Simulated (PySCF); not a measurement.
BeO, SMILES [O]=[Be]. Heavy atoms are numbered as in [Be:1]=[O:2].

Geometry: B3LYP-D3(BJ)/def2-TZVPD.

These are B3LYP/def2-TZVPD run with PySCF values and carry that method's errors.

Mulliken values depend strongly on the basis, most of all with diffuse functions as here. ESP charges are fitted to the potential on shells at 1.4 to 2.0 van der Waals radii. Atomic charges (e), one atom of each kind:

```csv
atom,ESP fit,IAO,meta-Löwdin,Mulliken
Be1,1.01,[?],1.42,-0.13
O2,-1.01,[?],-1.42,0.13
```

Task: Fill in the missing entries. (The exact figures need the calculation; the answer reports its results.)

Result: 
- Be1, IAO: 1.74
- O2, IAO: -1.74
